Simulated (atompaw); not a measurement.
## No (Z = 102): PAW (atompaw) pseudisation with PBE, scalar-relativistic reference atom.

- Element: nobelium (No)
- Generator: atompaw 4.2.0.5
- Type: PAW
- Functional: PBE
- Relativity: scalar-relativistic
- Frozen core: [Xe] 4f14 5d10
- Valence charge: 24
- Reference configuration: 5f14 6s2 6p6 7s2 7p0
- Partial waves: 6s (bound): rc 2.86 bohr; 7s (bound): rc 3.82 bohr; 6p (bound): rc 2.60 bohr; 7p (bound, empty): rc 3.82 bohr; 6d channel at 0.05 Ry: rc 3.82 bohr; 5f (bound): rc 1.46 bohr; 5f channel at 1.2 Ry: rc 1.46 bohr
- Local potential: troulliermartins scheme with l = 4 at 1 Ry, radius 3.44 bohr
- Core correction: smooth core density matched at 3.76 bohr
- Augmentation charge: sinc compensation charge, radius 3.24 bohr; PAW radius 3.82 bohr; waves and projectors: custom polynom vanderbiltortho

All-electron outer shells of the reference configuration (PBE, scalar-relativistic, ld1.x):

```
shell  level (eV)  outermost node (bohr)  outermost maximum (bohr)
   5d     -146.50                   0.36                      0.65
   6s      -64.01                   0.64                      1.09
   6p      -25.60                   0.73                      1.35
   5f       -5.78                   0.36                      0.79
   7s       -4.13                   1.45                      3.12
   7p       -0.79                   1.95                      5.08
```

Results:

```json
{
  "Cutoffs needed": "100 Ry and 180 Ry (the cutoffs (Ry, on a coarse ladder) from which the occupation-weighted sum of valence levels, in a spherical-Bessel basis at the reference potential, stays within 10 and 1 mRy of its value at 400 Ry)",
  "Ghost test": "no extra level below or beside the all-electron valence levels (s, p, d, f tested) (spherical-Bessel basis up to 400 Ry, 20 bohr box)",
  "Lowest eigenvalue of the overlap operator": "0.54 (s channel)",
  "Overlap eigenvalues printed by atompaw (projector basis)": "0.782, 0.878, 2.48, 58.6, 59.3, 174, 1.26e+04",
  "Share of each valence orbital outside the PAW sphere": "6s 0 %, 7s 42 %, 6p 0 %, 7p 87 %, 5f 0 %"
}
```

Generation and tests took about 18 s on one core of a shared server CPU.
